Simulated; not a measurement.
Reactions of C4H8Si, SMILES `C=CC(=C)[SiH3]`.

Isolated molecules relaxed with PBE0-D4/def2-TZVP; ΔE leaves out vibrations. CCSD(T)/CBS is the MP2 limit (def2-TZVPP, def2-QZVPP) plus CCSD(T) − MP2 in def2-TZVPP, frozen cores. This one scheme is used for every species. Functionals use def2-TZVPP. Each species was taken in one conformer, which may not be the lowest.

```
                                                                       reaction  HF/CBS(def2) (kJ/mol)  ωB97M-V (kJ/mol)
          `C=CC(=C)[SiH3]` + `N[SiH2][AlH2]` → `C=CN[SiH2][AlH2]` + `C=C[SiH3]`                     -5               -38
                            `C=CC(=C)[SiH3]` + `OPS` → `OP([SiH3])S` + `C=CC=C`                     -8               -13
                              `C=CC(=C)[SiH3]` + `CCN` → `C=CNCC` + `C=C[SiH3]`                     14                18
`C=CC(=C)[SiH3]` + `O[SiH](O)[SiH2]Cl` → `O[SiH](O)[SiH2][SiH3]` + `C=CC(=C)Cl`                    152               131
                        `C=CC(=C)[SiH3]` + `CB(O)S` → `CB(S)O[SiH3]` + `C=CC=C`                   -114               -86
                                `C=CC(=C)[SiH3]` + H₂O → `C=C(O)[SiH3]` + `C=C`                     50                56
                    `C=CC(=C)[SiH3]` + `N[SiH2]F` → `F[SiH2]N[SiH3]` + `C=CC=C`                    -73               -55
              `C=CC(=C)[SiH3]` + `OB(O)[SiH3]` → `OB([SiH3])O[SiH3]` + `C=CC=C`                   -127              -103
                        `C=CC(=C)[SiH3]` + `OB(O)F` → `OB(F)O[SiH3]` + `C=CC=C`                   -120               -91
              `C=CC(=C)[SiH3]` + `FB[SiH2]Cl` → `FB[SiH2][SiH3]` + `C=CC(=C)Cl`                    154               136
```

Question: Give the CCSD(T)/CBS values in the same order. (Best estimate.)

Answer: the program gave: -24, -12, 25, 129, -88, 68, -55, -103, -91, 133 kJ/mol.

Largest T1 diagnostic: 0.016, for `C=CN[SiH2][AlH2]`.

Wall-clock times of runs on species here (3 to 14 atoms): PBE0-D4/def2-TZVPP single point (25 runs), 0.2 to 6 s each on 2 to 4 threads, plus one NVIDIA H100 GPU for one of the runs; PBE0-D4/def2-TZVP vibrational analysis (19 runs), 0.8 s to 4.2 min each on 2 to 4 threads, plus one NVIDIA H100 GPU for one of the runs. They ran on various AMD EPYC and Arm Neoverse processors (where recorded). Some hosts and some GPUs were shared, and the program was a development build.
